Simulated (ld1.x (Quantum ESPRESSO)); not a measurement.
# Logarithmic derivatives: zinc, PAW

ld1.x (Quantum ESPRESSO) 7.5 input, shortened:

```
&input
   title='Zn', zed=30., rel=1, dft='PZ', iswitch=3,
   config='[Ar] 3d10 4s0 4p0'
 /
 &inputp
   pseudotype=3, lpaw=.true., tm=.true., lloc=-2, rcloc=1.60,
   nlcc=.true., new_core_ps=.true.,
   which_augfun='PSQ', rmatch_augfun_nc=.true.
 /
6
4S  1  0   0.00   0.00  1.20  1.45  0.0
4S  1  0   0.00  -0.70  1.20  1.45  0.0
4P  2  1   0.00   0.00  2.45  2.65  0.0
4P  2  1   0.00  -0.65  2.45  2.65  0.0
3D  3  2  10.00   0.00  1.05  1.50  0.0
3D  3  2   0.00  -1.45  1.05  1.50  0.0
 &test
   configts(1)='3d10 4s0 4p0'
 /
```

The phase is arctan(r·u′/u) with u = r·R(r), unwrapped; energies in Ry, scanned from -4 to 5 Ry. A pole is an energy at which the radial function vanishes at the test radius. The pseudo phase is shifted by a multiple of π to meet the all-electron one at the reference energy, and phase errors are pseudo minus all-electron; the curves can meet again beyond the range given. Levels narrower than the energy grid can be missing from the lists of poles.

For each channel, where are the poles, and over which energies does the pseudopotential scatter like the atom?

```tsv
channel	radius (bohr)	reference energy (Ry)	poles, all-electron	poles, pseudo	unbroken range about the reference energy with phases within 0.05 rad	phase error 1 Ry above the reference energy (rad)
s	2.91	-1.71	-1.06, 4.83	-1.06, 4.81	below 1.2	+0.000
p	2.91	-1.15	-0.12	-0.12, 4.59	below 1.9	-0.000
d	2.91	-2.29	-2.27, 1.59	-2.27, 1.60	below 3.8	-0.000
```

The ghost test of this file was not conclusive. Its overlap operator is not positive definite in a basis up to 400 Ry (lowest eigenvalue s -0.01), so the file is unfit for use: the generalised eigenproblem breaks down once the basis is large enough, and its test numbers describe a broken file.

Phases in the p channel:

```csv
E (Ry),all-electron,pseudo
-4.00,1.352,1.352
-3.52,1.326,1.326
-3.04,1.288,1.288
-2.56,1.225,1.225
-2.08,1.095,1.095
-1.60,0.664,0.664
-1.12,-0.843,-0.843
-0.64,-1.400,-1.400
-0.16,-1.562,-1.562
0.32,-1.654,-1.654
0.80,-1.732,-1.734
1.28,-1.830,-1.836
1.76,-2.005,-2.035
2.24,-2.510,-2.732
2.72,-3.773,-4.062
3.20,-4.319,-4.446
3.68,-4.495,-4.583
4.16,-4.580,-4.660
4.64,-4.633,-4.718
```

Timing: the calculation behind this needed 2.3 s on one thread (processor not recorded).
